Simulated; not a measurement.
Values are calculated unless marked as measured or tabulated.
Question: Species: Md97+. Configuration: [He] 2s2. Level of theory: scalar-relativistic Kohn-Sham, PBE, spin-unpolarised, spherical densities, point nucleus (a radial shooting solver on a logarithmic mesh with Libxc functionals). Some entries of the table are withheld. Estimate them.

| orbital | occ. | eigenvalue (eV) | <r^2> (bohr^2) |
|---|---|---|---|
| 1s | 2 | (1) | (2) |
| 2s | 2 | (3) | 0.002732 |
| 2p | 0 | (4) | (5) |
| 3s | 0 | -17224.66 | (6) |

Answer: 
(1) 1s eigenvalue (eV): -161137.5
(2) 1s <r^2> (bohr^2): 0.0001961
(3) 2s eigenvalue (eV): -41052.31
(4) 2p eigenvalue (eV): -35379.66
(5) 2p <r^2> (bohr^2): 0.002520
(6) 3s <r^2> (bohr^2): 0.01502

Run time: the calculation behind this took 0.04 s of wall time on one thread (processor not recorded).
